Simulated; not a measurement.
## Relative stability

Two relaxed structures of C$_{2}$H$_{4}$OSi, closed shell (PBE0-D4/def2-TZVP; forces vanish, vibrations not checked).

A:

```xyz
8
angstrom
O 0.9599 1.8709 -0.4863
C 0.4039 0.6536 -0.4725
C 0.5098 -0.1895 0.5719
Si -0.2693 -1.8603 0.5585
H 0.7704 2.3149 -1.3180
H 1.0808 0.1682 1.4273
H -0.1505 0.3713 -1.3664
H -0.8546 -1.6821 -0.8497
```

B:

```
8
angstrom
O 0.7179 1.6945 -0.7352
C 0.3161 0.5526 -0.1701
C 0.7704 -0.2108 0.8221
Si -0.7327 -0.8985 0.0907
H 0.1055 1.9254 -1.4390
H 1.5971 -0.2035 1.5189
H -2.0612 -0.8002 0.7495
H -0.7131 -2.0596 -0.8368
```

Computed with an electronic-structure code (basis: def2-TZVPP); correlated methods freeze the cores. B3LYP uses VWN-RPA correlation.

(1) Which structure is lower at CCSD(T), and by how much? (Judge from chemistry; the value comes from the calculation.)

(2) Do the other methods give the same order? (A judgement: the text doesn't fix the answer.)

The T1 diagnostic stays at or below 0.015. The restricted Hartree–Fock reference is unstable towards an unrestricted one at one or more of these structures.

Results:

(1) The calculation gives: B, by 0.080 eV (electronic energy, against the other). By their contacts, A is C₂H₄OSi ([OH][CH][CH][SiH]) and B is C₂H₄OSi (OC1=C[SiH2]1).

(2) Computed: Not all: HF gives the other order.

```csv
method,E(B) − E(A) (eV)
PBE-D4,-0.125
r2SCAN-D4,-0.242
PBE0-D4,-0.184
B3LYP-D4,-0.006
wB97M-V,-0.098
HF,0.002
MP2,-0.244
CCSD,-0.064
CCSD(T),-0.080
```

Labels in which every atom is bracketed show which atoms are joined, not bond orders.

For scale, one of the runs: CCSD(T)/def2-TZVPP, 191 basis functions, launched by `dft run in.yaml --threads 2 --pin off --events-out ev --progress --plain --max-ram 4352MiB`. Time: 39 s of wall clock on 2 CPU threads of an Intel Xeon Platinum 8488C; the host was shared. Peak host memory: 2.1 GiB.
